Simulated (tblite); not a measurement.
Record of a relaxation.

C₆H₁₂BNS.
SMILES with atom numbers: `[CH2:1]=[CH:2][CH2:3][CH2:4][S:5][BH2-:6][N+:7]#[C:8][CH3:9]` (hydrogens: H10, H11 on C1; H12 on C2; H13, H14 on C3; H15, H16 on C4; H17, H18 on B6; H19, H20, H21 on C9)
Bond orders are those of one Lewis drawing.

Computed with GFN2-xTB (tblite), gas phase: L-BFGS steps from a force-field or distance-geometry start until the largest atomic force falls under 0.01 eV/Å. 5 of its 142 geometries are shown.

Step 0: E = -715.9791 eV, largest atomic force 2.300 eV/Å
```
atom  x, y, z in Å  |  force x, y, z in eV/Å
C1     -3.480    0.325    1.047   -0.696  -0.438   0.373
C2     -3.175   -0.247   -0.102   -0.394   0.369   0.382
C3     -2.199    0.337   -1.053   -0.552   0.456  -0.794
C4     -1.103   -0.648   -1.228    1.562  -0.908  -1.423
S5     -0.214   -1.054    0.306   -0.118  -1.005   0.062
B6      0.723    0.465    0.861    0.241   0.692   0.636
N7      2.205    0.217    0.681    0.917   0.053  -0.103
C8      3.347    0.021    0.566   -0.324   0.163   0.031
C9      4.787   -0.258    0.397   -1.122   0.213   0.621
H10    -3.098    1.274    1.401    0.003  -0.254  -0.185
H11    -4.203   -0.190    1.681    0.311   0.388   0.052
H12    -3.629   -1.211   -0.350    0.301   0.387  -0.098
H13    -1.773    1.296   -0.700   -0.427  -0.385  -0.071
H14    -2.675    0.485   -2.058    0.233   0.115   0.667
H15    -0.334   -0.278   -1.946   -0.372  -0.087   0.303
H16    -1.460   -1.623   -1.659    0.162   0.724   0.575
H17     0.476    0.616    2.029    0.518  -0.243  -0.078
H18     0.391    1.468    0.325    0.293  -0.090  -0.470
H19     5.266    0.515   -0.220   -0.320  -0.345   0.021
H20     5.295   -0.239    1.389   -0.472  -0.171  -0.614
H21     4.843   -1.257   -0.057    0.256   0.365   0.111
```

Step 35: E = -716.3723 eV, largest atomic force 0.046 eV/Å
```
atom  x, y, z in Å  |  force x, y, z in eV/Å
C1     -3.505    0.305    1.064   -0.005  -0.012  -0.005
C2     -3.149   -0.265   -0.071    0.014   0.006   0.006
C3     -2.127    0.304   -1.003   -0.006  -0.016  -0.002
C4     -0.963   -0.655   -1.244   -0.004   0.013   0.012
S5     -0.096   -1.142    0.292    0.011   0.035  -0.006
B6      0.700    0.523    0.861    0.001  -0.018  -0.012
N7      2.141    0.316    0.653    0.012   0.017   0.013
C8      3.253    0.050    0.527    0.031  -0.015   0.002
C9      4.636   -0.279    0.390    0.001  -0.013  -0.004
H10    -3.066    1.233    1.392   -0.007  -0.018  -0.001
H11    -4.245   -0.131    1.715    0.004  -0.005   0.011
H12    -3.592   -1.204   -0.378    0.033   0.019  -0.003
H13    -1.744    1.242   -0.594   -0.032  -0.022  -0.024
H14    -2.602    0.514   -1.969    0.040   0.005  -0.005
H15    -0.230   -0.206   -1.917   -0.011  -0.010  -0.008
H16    -1.316   -1.593   -1.675   -0.005   0.016   0.013
H17     0.543    0.675    2.024   -0.015   0.018   0.032
H18     0.371    1.422    0.169   -0.025   0.022  -0.005
H19     5.137    0.457   -0.241   -0.024  -0.008  -0.001
H20     5.106   -0.281    1.375   -0.006  -0.010  -0.011
H21     4.739   -1.267   -0.059   -0.007  -0.003  -0.001
```

Step 70: E = -716.3890 eV, largest atomic force 0.051 eV/Å
```
atom  x, y, z in Å  |  force x, y, z in eV/Å
C1     -3.482    0.196    1.040    0.002  -0.003   0.015
C2     -3.104   -0.335   -0.107   -0.011  -0.003   0.015
C3     -2.102    0.292   -1.022   -0.020  -0.002   0.006
C4     -0.869   -0.591   -1.192    0.004   0.017   0.028
S5     -0.053   -0.979    0.399   -0.010  -0.025   0.019
B6      0.694    0.721    0.930   -0.013  -0.017  -0.019
N7      2.135    0.485    0.732   -0.042   0.014  -0.013
C8      3.208    0.110    0.556    0.036  -0.033  -0.013
C9      4.523   -0.396    0.326    0.014  -0.002  -0.004
H10    -3.080    1.134    1.384   -0.018   0.014   0.006
H11    -4.197   -0.284    1.686    0.001  -0.008   0.006
H12    -3.499   -1.292   -0.423    0.011   0.005  -0.038
H13    -1.806    1.263   -0.621    0.017  -0.003  -0.014
H14    -2.550    0.446   -2.010    0.001   0.004  -0.007
H15    -0.137   -0.111   -1.843    0.003  -0.018  -0.010
H16    -1.146   -1.559   -1.611    0.026   0.019   0.010
H17     0.515    0.914    2.083    0.000  -0.001   0.037
H18     0.360    1.589    0.202   -0.014   0.034  -0.027
H19     5.064    0.270   -0.348    0.015  -0.006   0.013
H20     5.058   -0.468    1.273    0.007   0.010  -0.011
H21     4.458   -1.388   -0.123   -0.008   0.003   0.002
```

Step 106: E = -716.3946 eV, largest atomic force 0.065 eV/Å
```
atom  x, y, z in Å  |  force x, y, z in eV/Å
C1     -3.535    0.103    0.986   -0.004  -0.004  -0.010
C2     -3.117   -0.374   -0.170    0.013   0.003   0.021
C3     -2.080    0.292   -1.016   -0.012   0.007   0.006
C4     -0.809   -0.551   -1.077    0.000   0.000   0.009
S5     -0.092   -0.844    0.579    0.016  -0.005   0.012
B6      0.725    0.855    0.978    0.002   0.006  -0.012
N7      2.142    0.570    0.673    0.057  -0.030   0.005
C8      3.188    0.128    0.481   -0.052   0.033   0.020
C9      4.465   -0.469    0.255   -0.008  -0.007  -0.007
H10    -3.163    1.039    1.373   -0.012  -0.019   0.013
H11    -4.252   -0.417    1.599   -0.016   0.011  -0.018
H12    -3.481   -1.324   -0.541   -0.002   0.019   0.004
H13    -1.842    1.272   -0.598    0.000   0.014  -0.001
H14    -2.454    0.430   -2.036   -0.009  -0.005  -0.012
H15    -0.052   -0.069   -1.698    0.014  -0.008  -0.009
H16    -1.024   -1.542   -1.477    0.004  -0.011  -0.007
H17     0.656    1.082    2.137    0.000   0.000   0.019
H18     0.345    1.715    0.261   -0.013  -0.003  -0.018
H19     5.051    0.137   -0.436    0.006   0.012   0.010
H20     4.994   -0.553    1.205    0.012   0.005  -0.023
H21     4.327   -1.464   -0.168    0.004  -0.016  -0.001
```

Step 141: E = -716.4012 eV, largest atomic force 0.010 eV/Å
```
atom  x, y, z in Å  |  force x, y, z in eV/Å
C1     -3.681    0.040    0.886    0.004   0.001  -0.001
C2     -3.155   -0.383   -0.248    0.003   0.000   0.001
C3     -2.027    0.295   -0.957   -0.002   0.000   0.001
C4     -0.762   -0.560   -0.915    0.002  -0.001   0.000
S5     -0.103   -0.741    0.781    0.000   0.001   0.000
B6      0.788    0.948    1.038   -0.005  -0.003   0.002
N7      2.180    0.596    0.695    0.008  -0.003  -0.003
C8      3.202    0.125    0.451   -0.009   0.001   0.003
C9      4.449   -0.501    0.149   -0.002   0.005  -0.001
H10    -3.328    0.934    1.372   -0.003   0.002  -0.001
H11    -4.476   -0.492    1.381    0.002   0.006  -0.006
H12    -3.511   -1.294   -0.712    0.002  -0.002   0.003
H13    -1.824    1.262   -0.493    0.003   0.000   0.002
H14    -2.297    0.462   -2.006    0.004  -0.005  -0.001
H15     0.023   -0.127   -1.537   -0.003   0.004  -0.001
H16    -0.972   -1.573   -1.260    0.001  -0.002   0.002
H17     0.770    1.251    2.182    0.000  -0.002   0.004
H18     0.408    1.770    0.277   -0.005   0.000   0.004
H19     5.003    0.095   -0.576    0.002  -0.001  -0.004
H20     5.038   -0.594    1.062   -0.001  -0.003  -0.004
H21     4.267   -1.495   -0.262    0.003   0.001   0.001
```

Question: Summarise the path.

Answer: The energy falls by 40.72 kJ/mol from step 0 to step 141; nine tenths of that is first reached at step 19. It falls at every step. The largest force goes from 2.300 to 0.010 eV/Å. Among the bonds S5–B6 changes most, from 1.869 to 1.927 Å; the atoms move by 0.472 Å rms after alignment.

Question: Follow the three bonds and two angles with the largest change from start to end.

Answer: 
| step | E above end (kJ/mol) | largest force (eV/Å) | S5–B6 (Å) | C8–C9 (Å) | C3–C4 (Å) | H17–B6–H18 (°) | B6–N7–C8 (°) |
| --- | --- | --- | --- | --- | --- | --- | --- |
| 0 | 40.72 | 2.300 | 1.869 | 1.476 | 1.484 | 106.0 | 178.8 |
| 6 | 9.68 | 0.359 | 1.958 | 1.437 | 1.522 | 113.9 | 177.5 |
| 12 | 5.43 | 0.195 | 1.932 | 1.427 | 1.526 | 117.0 | 176.4 |
| 18 | 4.19 | 0.098 | 1.925 | 1.429 | 1.529 | 115.8 | 175.5 |
| 25 | 3.24 | 0.076 | 1.933 | 1.429 | 1.528 | 115.9 | 173.8 |
| 31 | 2.95 | 0.059 | 1.928 | 1.427 | 1.526 | 115.9 | 173.6 |
| 37 | 2.71 | 0.049 | 1.929 | 1.427 | 1.527 | 116.1 | 174.7 |
| 43 | 2.39 | 0.074 | 1.932 | 1.428 | 1.526 | 116.1 | 173.6 |
| 49 | 2.07 | 0.049 | 1.929 | 1.428 | 1.526 | 116.1 | 171.4 |
| 55 | 1.83 | 0.044 | 1.932 | 1.427 | 1.527 | 116.0 | 171.5 |
| 61 | 1.64 | 0.069 | 1.933 | 1.428 | 1.526 | 115.9 | 171.0 |
| 67 | 1.30 | 0.053 | 1.936 | 1.427 | 1.526 | 116.4 | 170.2 |
| 74 | 1.09 | 0.022 | 1.931 | 1.428 | 1.527 | 115.9 | 169.8 |
| 80 | 1.01 | 0.062 | 1.929 | 1.428 | 1.527 | 116.2 | 169.6 |
| 86 | 0.91 | 0.030 | 1.930 | 1.427 | 1.527 | 116.1 | 169.5 |
| 92 | 0.85 | 0.029 | 1.929 | 1.428 | 1.528 | 116.0 | 169.3 |
| 98 | 0.79 | 0.029 | 1.927 | 1.428 | 1.527 | 116.1 | 169.5 |
| 104 | 0.68 | 0.036 | 1.928 | 1.427 | 1.526 | 116.1 | 168.7 |
| 110 | 0.54 | 0.071 | 1.927 | 1.427 | 1.528 | 116.2 | 167.9 |
| 116 | 0.36 | 0.065 | 1.926 | 1.429 | 1.527 | 116.1 | 168.5 |
| 123 | 0.26 | 0.040 | 1.927 | 1.428 | 1.527 | 115.8 | 168.2 |
| 129 | 0.15 | 0.063 | 1.927 | 1.427 | 1.528 | 116.4 | 168.6 |
| 135 | 0.05 | 0.025 | 1.925 | 1.428 | 1.528 | 116.0 | 169.4 |
| 141 | 0.00 | 0.010 | 1.927 | 1.428 | 1.528 | 116.1 | 169.6 |

The cost below is that of the whole relaxation. On one thread of an Arm Neoverse N1 (shared host), this took 2.0 s wall.
